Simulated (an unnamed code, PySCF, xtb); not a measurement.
Pulling on the N5–H6 bond in BH6N (SMILES B.N) (multiplicity 1 held, fragments rigid). Energies count from the point at 1.016 Å.
Geometry at that point (charge 0, multiplicity 1):
```xyz
8

B      0.241     0.716     0.541
H      1.061     0.267     1.307
H      0.690     1.543    -0.217
H     -0.785     1.060     1.079
N     -0.189    -0.561    -0.424
H     -0.582    -1.318     0.128
H      0.617    -0.925    -0.925
H     -0.883    -0.280    -1.110
```

Unrestricted levels (U-) break spin symmetry where that is lower. Levels need not reach the same state.

Cores are frozen in the correlated methods. Rows in 3-21G, 6-31G* carry no dispersion term and start afresh at each structure (6-31G* with six Cartesian d functions). MP2/6-31G* freezes PySCF's default core.

Codes used: unnamed code (Gaussian orbitals); PySCF for 3-21G rows, 6-31G* rows; xtb for the GFN methods. Each number belongs to the level named beside it. The GFN methods have no spin term and hold the electronic entropy of 300 K.

**Question.** One of these levels gives 516.2 kJ/mol for the energy at R = 3.251 Å. Name it.
A) R-HF/3-21G
B) GFN2-xTB
C) U-MP2/cc-pVTZ
D) R-MP2/6-31G*

**Answer.** C, U-MP2/cc-pVTZ. The others give 464.5 (GFN2-xTB), 908.3 (R-HF/3-21G), 570.8 (R-MP2/6-31G*)

Doubts at one or more of the structures used: a restricted determinant that unrestricted orbitals would lower (R-HF/3-21G, R-MP2/6-31G*); a spin-contaminated determinant (U-MP2/cc-pVTZ).

The unnamed code is an electronic-structure program.
